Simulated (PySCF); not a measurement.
Isomers of CH3BN2. Gas-phase values, no solvent. One relaxed conformer stands for each flexible species; it need not be the lowest. Strings in code marks are SMILES.

The LUMO from two functionals at the same geometries (r2SCAN-D4/def2-TZVP), both in PySCF: PBE-D3(BJ)/def2-TZVP and r2SCAN-D4/def2-TZVP. 

```
species          r2SCAN-D4/def2-TZVP (eV)
---------------  ------------------------
`N(=C/B=N)/[H]`                     -2.57
`N(/[H])=C/N=B`                     -1.86
`[H]/N=B/N=C`                       -2.64
`BNC#N`                             -1.97
`B(=C=N)N`                          -2.59
`C(=N)=NB`                          -2.09
```

What does PBE-D3(BJ)/def2-TZVP give for each?


- `N(=C/B=N)/[H]`: -2.70
- `N(/[H])=C/N=B`: -2.11
- `[H]/N=B/N=C`: -2.81
- `BNC#N`: -2.32
- `B(=C=N)N`: -2.74
- `C(=N)=NB`: -2.41
Over these rows, drawn at random from the members with no instability flagged (it was tested for open shells, ions and some series alone), PBE minus r2SCAN-D4: mean -0.23 eV, from -0.35 eV to -0.13 eV.
